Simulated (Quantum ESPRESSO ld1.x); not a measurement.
All-electron atom: Ra5+ in [Hg] 6p3 (the NIST ground configuration). All-electron calculation, scalar-relativistic Kohn-Sham, LDA (Slater exchange, Perdew-Zunger correlation), spin-polarised, spherical densities, point nucleus; open shells are filled with parallel spins first. Program: ld1.x of Quantum ESPRESSO 7.5.

Unscreened Slater integrals over Kohn-Sham orbitals (cm^-1). They are taken over the spin-up orbitals.

integral,value
"F0(6p,6p)",104830
"F2(6p,6p)",58078
"F0(6p,6s)",112500
"G1(6p,6s)",72013
"F0(6p,5d)",126070
"F2(6p,5d)",44421
"G1(6p,5d)",14570
"G3(6p,5d)",13700
"F0(6p,5p)",129410
"F2(6p,5p)",37676
"G0(6p,5p)",6781.1
"G2(6p,5p)",9357.2
"F0(6s,6s)",123290
"F0(6s,5d)",143970
"G2(6s,5d)",27160
"F0(6s,5p)",148780
"G1(6s,5p)",13291
"F0(5d,5d)",199410
"F2(5d,5d)",105690
"F4(5d,5d)",71685
"F0(5d,5p)",216120
"F2(5d,5p)",112280
"G1(5d,5p)",139290
"G3(5d,5p)",87569
"F0(5p,5p)",239060
"F2(5p,5p)",129050

Derived for the open shells (J is the average intra-shell exchange parameter used in DFT+U). 6p: J = F2/5 = 11620 cm^-1.

Timing: the run behind this took 1 s of wall time on one thread (processor not recorded).
